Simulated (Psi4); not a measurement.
Intended: C4H12Ge, triplet, at the geometry of the source list (a higher spin typed on purpose: for a closed-shell molecule this is an excited state), CAM-B3LYP/6-31G in Psi4 1.11.

Here is a job for Psi4.
```
memory 2 GB

molecule mol {
0 3
Ge    0.73830000    1.69310000    0.19690000
C    -0.05660000   -0.13480000   -0.01790000
C    -0.23480000   -0.76880000
C     0.87540000   -0.99630000   -0.86300000
C    -1.41360000   -0.01690000   -0.70370000
H     1.96980000    1.67370000    1.04740000
H     1.12640000    2.30020000   -1.12050000
H    -0.22250000    2.64310000    0.84550000
H    -0.66120000   -1.77000000    1.26630000
H     0.72300000   -0.85220000    1.86990000
H    -0.90450000   -0.16830000    1.97240000
H     1.84840000   -1.09430000   -0.38190000
H     1.02290000   -0.55210000   -1.84820000
H     0.45900000   -1.99480000   -0.99710000
H    -1.30850000    0.41750000   -1.69900000
H    -2.08280000    0.61920000   -0.11980000
H    -1.87860000   -0.99840000   -0.80510000
}

set {
  basis 6-31g
  reference uks
}

energy('cam-b3lyp')
print_variables()
```

Output, abridged:

```
Traceback (most recent call last):
  File "psi4", line 375, in <module>
  File "<string>", line 15, in <module>
  File "site-packages/psi4/driver/molutil.py", line 285, in geometry
  File "site-packages/qcelemental/molparse/from_string.py", line 263, in from_string
  File "site-packages/qcelemental/molparse/from_string.py", line 237, in from_string
  File "site-packages/qcelemental/molparse/from_string.py", line 218, in parse_as_psi4_ish

qcelemental.exceptions.MoleculeFormatError: Unprocessable Molecule remnants under [psi4, xyz, xyz+, psi4+]:
C    -0.23480000   -0.76880000

Printing out the relevant lines from the Psithon --> Python processed input file:
    from psi4.driver.wrapper_database import database, db, DB_RGT, DB_RXN
    from psi4.driver.wrapper_autofrag import auto_fragments
    psi4_io = core.IOManager.shared_object()
    core.set_memory_bytes(2000000000)

--> mol = geometry("""
    0 3
    Ge    0.73830000    1.69310000    0.19690000
    C    -0.05660000   -0.13480000   -0.01790000
    C    -0.23480000   -0.76880000
    C     0.87540000   -0.99630000   -0.86300000

!------------------------------------------------------------------!
!                                                                  !
!  Unprocessable Molecule remnants under [psi4, xyz, xyz+, psi4+]: !
! C    -0.23480000   -0.76880000                                   !
!                                                                  !
!------------------------------------------------------------------!
```

Q: Find the mistake and give the fix.

A: The z coordinate of atom 3 was lost. The program stops before any SCF cycle: `qcelemental.exceptions.MoleculeFormatError: Unprocessable Molecule remnants under [psi4, xyz, xyz+, psi4+]:`. Mend: give three coordinates.
```diff
 0 3
-Ge    0.73830000    1.69310000    0.19690000
-C    -0.05660000   -0.13480000   -0.01790000
-C    -0.23480000   -0.76880000
-C     0.87540000   -0.99630000   -0.86300000
-C    -1.41360000   -0.01690000   -0.70370000
-H     1.96980000    1.67370000    1.04740000
-H     1.12640000    2.30020000   -1.12050000
-H    -0.22250000    2.64310000    0.84550000
-H    -0.66120000   -1.77000000    1.26630000
-H     0.72300000   -0.85220000    1.86990000
-H    -0.90450000   -0.16830000    1.97240000
-H     1.84840000   -1.09430000   -0.38190000
-H     1.02290000   -0.55210000   -1.84820000
-H     0.45900000   -1.99480000   -0.99710000
-H    -1.30850000    0.41750000   -1.69900000
-H    -2.08280000    0.61920000   -0.11980000
-H    -1.87860000   -0.99840000   -0.80510000
+Ge    0.738300    1.693100    0.196900
+C    -0.056600   -0.134800   -0.017900
+C    -0.234800   -0.768800    1.357700
+C     0.875400   -0.996300   -0.863000
+C    -1.413600   -0.016900   -0.703700
+H     1.969800    1.673700    1.047400
+H     1.126400    2.300200   -1.120500
+H    -0.222500    2.643100    0.845500
+H    -0.661200   -1.770000    1.266300
+H     0.723000   -0.852200    1.869900
+H    -0.904500   -0.168300    1.972400
+H     1.848400   -1.094300   -0.381900
+H     1.022900   -0.552100   -1.848200
+H     0.459000   -1.994800   -0.997100
+H    -1.308500    0.417500   -1.699000
+H    -2.082800    0.619200   -0.119800
+H    -1.878600   -0.998400   -0.805100
 }
```
The mended run converges to -2235.90251 Eh.
